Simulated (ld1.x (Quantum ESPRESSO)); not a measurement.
**LDA (PZ) TM dataset for Np, fully relativistic all-electron reference.**

ld1.x (Quantum ESPRESSO) 7.5 was run on this input:

```
&input
   title='Np', zed=93., rel=2, dft='PZ', iswitch=3,
   config='[Rn] 5f4 6d1 7s2 7p0', rel_dist='average',
   nld=7, rlderiv=4.20, eminld=-2.0, emaxld=5.0, deld=0.02
 /
 &inputp
   pseudotype=2, tm=.true., lloc=0,
   nlcc=.false.,
   file_pseudopw='Np.UPF', file_wfcaegen='ae.wfc', file_wfcncgen='nc.wfc', file_beta='beta', file_chi='chi'
 /
4
7P  2  1   0.00   0.00  3.85  3.85  0.0
6D  3  2   1.00   0.00  3.70  3.70  0.0
5F  4  3   4.00   0.00  1.60  1.60  0.0
7S  1  0   2.00   0.00  2.80  2.80  0.0
 &test
   configts(1)='5f4 6d1 7s2 7p0'
 /
```

Command:

```bash
ld1.x < Np.in > Np.out
```

Output (shortened: banner, matrices, multipoles, cross overlaps and the repeated all-electron block are left out):

```
Program LD1 v.7.5
 classical turning point too close to mesh           7           0          -1
 classical turning point too close to mesh           7           1           1
 classical turning point too close to mesh           7           1          -2
     --------------------------- All-electron run ----------------------------

     Np
     dirac relativistic calculation

     atomic number is 93.00
     dft =PZ   lsd =0 sic =0 latt =0  beta=0.20 tr2=1.0E-14
     Exchange-correlation= PZ
                           (   1   1   0   0   0   0   0)
     mesh =1293 r(mesh) = 101.23054 a.u. xmin = -7.00 dx = 0.01250
     1 Ry =  13.60569312 eV, c = 137.03599908

     n l j   nl                  e(Ry)          e(Ha)          e(eV)
     Spin orbit split results
     1 0 0.5 1S 1( 2.00)     -8735.4293     -4367.7147   -118851.5710
     2 0 0.5 2S 1( 2.00)     -1638.2428      -819.1214    -22289.4285
     2 1 0.5 2P 1( 2.00)     -1580.2282      -790.1141    -21500.1004
     2 1 1.5 2P 1( 4.00)     -1283.4435      -641.7218    -17462.1386
     3 0 0.5 3S 1( 2.00)      -415.0242      -207.5121     -5646.6914
     3 1 0.5 3P 1( 2.00)      -388.6811      -194.3405     -5288.2758
     3 1 1.5 3P 1( 4.00)      -320.1076      -160.0538     -4355.2856
     4 0 0.5 4S 1( 2.00)      -106.4281       -53.2141     -1448.0286
     4 1 0.5 4P 1( 2.00)       -94.5401       -47.2700     -1286.2832
     4 1 1.5 4P 1( 4.00)       -76.5439       -38.2720     -1041.4333
     3 2 1.5 3D 1( 4.00)      -278.5845      -139.2923     -3790.3358
     3 2 2.5 3D 1( 6.00)      -264.7543      -132.3771     -3602.1651
     5 0 0.5 5S 1( 2.00)       -23.8524       -11.9262      -324.5285
     5 1 0.5 5P 1( 2.00)       -19.1925        -9.5962      -261.1270
     5 1 1.5 5P 1( 4.00)       -14.8465        -7.4232      -201.9964
     4 2 1.5 4D 1( 4.00)       -57.6693       -28.8346      -784.6307
     4 2 2.5 4D 1( 6.00)       -54.3723       -27.1861      -739.7723
     6 0 0.5 6S 1( 2.00)        -3.6676        -1.8338       -49.9005
     5 2 1.5 5D 1( 4.00)        -8.0405        -4.0202      -109.3965
     5 2 2.5 5D 1( 6.00)        -7.3949        -3.6974      -100.6121
     4 3 2.5 4F 1( 6.00)       -29.5290       -14.7645      -401.7622
     4 3 3.5 4F 1( 8.00)       -28.6615       -14.3307      -389.9594
     6 1 0.5 6P 1( 2.00)        -2.3107        -1.1554       -31.4389
     6 1 1.5 6P 1( 4.00)        -1.5994        -0.7997       -21.7606
     5 3 2.5 5F 1( 1.71)        -0.3551        -0.1776        -4.8314
     5 3 3.5 5F 1( 2.29)        -0.2841        -0.1420        -3.8653
     6 2 1.5 6D 1( 0.40)        -0.2024        -0.1012        -2.7545
     6 2 2.5 6D 1( 0.60)        -0.1641        -0.0820        -2.2325
     7 0 0.5 7S 1( 2.00)        -0.3295        -0.1648        -4.4834
     7 1 0.5 7P 1( 0.00)        -0.1253        -0.0626        -1.7045
     7 1 1.5 7P 1( 0.00)        -0.0789        -0.0395        -1.0736
     Averaged results
     1 0     1S 1( 2.00)     -8735.4293     -4367.7147   -118851.5710
     2 0     2S 1( 2.00)     -1638.2428      -819.1214    -22289.4285
     2 1     2P 1( 6.00)     -1382.3718      -691.1859    -18808.1259
     3 0     3S 1( 2.00)      -415.0242      -207.5121     -5646.6914
     3 1     3P 1( 6.00)      -342.9654      -171.4827     -4666.2823
     4 0     4S 1( 2.00)      -106.4281       -53.2141     -1448.0286
     4 1     4P 1( 6.00)       -82.5426       -41.2713     -1123.0499
     3 2     3D 1(10.00)      -270.2864      -135.1432     -3677.4334
     5 0     5S 1( 2.00)       -23.8524       -11.9262      -324.5285
     5 1     5P 1( 6.00)       -16.2951        -8.1476      -221.7066
     4 2     4D 1(10.00)       -55.6911       -27.8455      -757.7156
     6 0     6S 1( 2.00)        -3.6676        -1.8338       -49.9005
     5 2     5D 1(10.00)        -7.6531        -3.8266      -104.1259
     4 3     4F 1(14.00)       -29.0333       -14.5166      -395.0178
     6 1     6P 1( 6.00)        -1.8365        -0.9182       -24.9867
     5 3     5F 1( 4.00)        -0.3145        -0.1573        -4.2794
     6 2     6D 1( 1.00)        -0.1794        -0.0897        -2.4413
     7 0     7S 1( 2.00)        -0.3295        -0.1648        -4.4834
     7 1     7P 1( 0.00)        -0.0944        -0.0472        -1.2839

     final scf error:  6.4E-15 reached in  26 iterations

     Etot =  -57729.998219 Ry,  -28864.999110 Ha, -785456.639763 eV

     Ekin =   71266.818975 Ry,   35633.409487 Ha,  969634.468824 eV
     Encl = -149543.919202 Ry,  -74771.959601 Ha,-2034648.673079 eV
     Eh   =   21494.787116 Ry,   10747.393558 Ha,  292451.477248 eV
     Exc  =    -947.685108 Ry,    -473.842554 Ha,  -12893.912756 eV

     normalization and overlap integrals

     s(1S/1S) =  1.000000  <r> =   0.0134  <r2> =    0.0003  r(max) =   0.0080
     s(2S/2S) =  1.000000  <r> =   0.0556  <r2> =    0.0037  r(max) =   0.0476
     s(2P/2P) =  1.000000  <r> =   0.0449  <r2> =    0.0026  r(max) =   0.0344
     s(2P/2P) =  1.000000  <r> =   0.0553  <r2> =    0.0037  r(max) =   0.0431
     s(3S/3S) =  1.000000  <r> =   0.1448  <r2> =    0.0242  r(max) =   0.1343
     s(3P/3P) =  1.000000  <r> =   0.1360  <r2> =    0.0217  r(max) =   0.1246
     s(3P/3P) =  1.000000  <r> =   0.1546  <r2> =    0.0278  r(max) =   0.1430
     s(4S/4S) =  1.000000  <r> =   0.3145  <r2> =    0.1118  r(max) =   0.2989
     s(4P/4P) =  1.000000  <r> =   0.3127  <r2> =    0.1114  r(max) =   0.2952
     s(4P/4P) =  1.000000  <r> =   0.3496  <r2> =    0.1389  r(max) =   0.3304
     s(3D/3D) =  1.000000  <r> =   0.1332  <r2> =    0.0208  r(max) =   0.1100
     s(3D/3D) =  1.000000  <r> =   0.1387  <r2> =    0.0224  r(max) =   0.1142
     s(5S/5S) =  1.000000  <r> =   0.6529  <r2> =    0.4768  r(max) =   0.6172
     s(5P/5P) =  1.000000  <r> =   0.6784  <r2> =    0.5170  r(max) =   0.6408
     s(5P/5P) =  1.000000  <r> =   0.7581  <r2> =    0.6453  r(max) =   0.7081
     s(4D/4D) =  1.000000  <r> =   0.3458  <r2> =    0.1378  r(max) =   0.3182
     s(4D/4D) =  1.000000  <r> =   0.3568  <r2> =    0.1465  r(max) =   0.3262
     s(6S/6S) =  1.000000  <r> =   1.4377  <r2> =    2.3098  r(max) =   1.3230
     s(5D/5D) =  1.000000  <r> =   0.8465  <r2> =    0.8140  r(max) =   0.7633
     s(5D/5D) =  1.000000  <r> =   0.8746  <r2> =    0.8691  r(max) =   0.7925
     s(4F/4F) =  1.000000  <r> =   0.3449  <r2> =    0.1392  r(max) =   0.2773
     s(4F/4F) =  1.000000  <r> =   0.3503  <r2> =    0.1435  r(max) =   0.2808
     s(6P/6P) =  1.000000  <r> =   1.6082  <r2> =    2.9102  r(max) =   1.4440
     s(6P/6P) =  1.000000  <r> =   1.8564  <r2> =    3.8881  r(max) =   1.6362
     s(5F/5F) =  1.000000  <r> =   1.3932  <r2> =    2.4354  r(max) =   1.0176
     s(5F/5F) =  1.000000  <r> =   1.4439  <r2> =    2.6421  r(max) =   1.0304
     s(6D/6D) =  1.000000  <r> =   3.0993  <r2> =   11.5281  r(max) =   2.2931
     s(6D/6D) =  1.000000  <r> =   3.3293  <r2> =   13.3685  r(max) =   2.4410
     s(7S/7S) =  1.000000  <r> =   3.9681  <r2> =   17.8079  r(max) =   3.3784
     s(7P/7P) =  1.000000  <r> =   5.2441  <r2> =   31.5141  r(max) =   4.3379
     s(7P/7P) =  1.000000  <r> =   6.1857  <r2> =   43.9239  r(max) =   5.1034

     ------------------------ End of All-electron run ------------------------

     --------------------- Generating NC pseudopotential ---------------------

      Generating local pot.: lloc=0, matching radius rcloc =   2.8000

     Fully relativistic calculation: |psi|^2

     Wfc 7P LC norm =  0.99997972 SC norm =  0.00002018 missing  0.00000010

     Wfc 7P LC norm =  0.99998547 SC norm =  0.00001273 missing  0.00000181

     Wfc 6D LC norm =  0.99993415 SC norm =  0.00006584 missing  0.00000002

     Wfc 6D LC norm =  0.99994324 SC norm =  0.00005520 missing  0.00000156

     Wfc 5F LC norm =  0.99967292 SC norm =  0.00032708 missing  0.00000000

     Wfc 5F LC norm =  0.99968996 SC norm =  0.00030994 missing  0.00000009

      Wfc   7P  rcut= 3.828  Using Troullier-Martins method

      Wfc   7P  rcut= 3.828  Using Troullier-Martins method

      Wfc   6D  rcut= 3.734  Using Troullier-Martins method

      Wfc   6D  rcut= 3.734  Using Troullier-Martins method

      Wfc   5F  rcut= 1.596  Using Troullier-Martins method

      Wfc   5F  rcut= 1.596  Using Troullier-Martins method

     ------------------- End of pseudopotential generation -------------------

 classical turning point too close to mesh           7           0          -1
 classical turning point too close to mesh           7           1           1
 classical turning point too close to mesh           7           1          -2
     Computing logarithmic derivative in   4.20456
     Computing logarithmic derivative in   4.20456
     Computing the partial wave expansion
       no projector for channel:   0
     R is outside the sphere for l=    1 j= 0.50
     R is outside the sphere for l=    1 j= 1.50
     R is outside the sphere for l=    2 j= 1.50
     R is outside the sphere for l=    2 j= 2.50
     R is outside the sphere for l=    3 j= 2.50
     R is outside the sphere for l=    3 j= 3.50

     ---------------------- Testing the pseudopotential ----------------------

     Np
     dirac relativistic calculation

     atomic number is 93.00   valence charge is  7.00
     dft =PZ   lsd =0 sic =0 latt =0  beta=0.20 tr2=1.0E-14
     mesh =1293 r(mesh) = 101.23054 xmin = -7.00 dx = 0.01250

     n l  j  nl             e AE (Ry)       e PS (Ry)    De AE-PS (Ry)
     4 3 2.5 5F   1( 1.71)       -0.35510       -0.35506       -0.00004
     4 3 3.5 5F   1( 2.29)       -0.28410       -0.28411        0.00001
     3 2 1.5 6D   1( 0.40)       -0.20245       -0.20245       -0.00000
     3 2 2.5 6D   1( 0.60)       -0.16409       -0.16409        0.00000
     1 0 0.5 7S   1( 2.00)       -0.32953       -0.32953       -0.00000
     2 1 0.5 7P   1( 0.00)       -0.12528       -0.12528       -0.00000
     2 1 1.5 7P   1( 0.00)       -0.07891       -0.07891       -0.00000

     eps = 1.4E-15  iter = 11

     Etot =  -57729.998219 Ry,  -28864.999110 Ha, -785456.639763 eV
     Etotps =   -20.517850 Ry,     -10.258925 Ha,    -279.159572 eV

     Ekin =      48.112534 Ry,      24.056267 Ha,     654.604379 eV
     Encl =     -35.772205 Ry,     -17.886102 Ha,    -486.705642 eV
     Ehrt =      19.782833 Ry,       9.891417 Ha,     269.159159 eV
     Ecxc =      -4.448085 Ry,      -2.224042 Ha,     -60.519275 eV
     Epseu=     -48.192928 Ry,     -24.096464 Ha,    -655.698193 eV

     ---------------------- End of pseudopotential test ----------------------
```

Generation and configuration tests took about 3.1 s on one core of a shared server CPU.
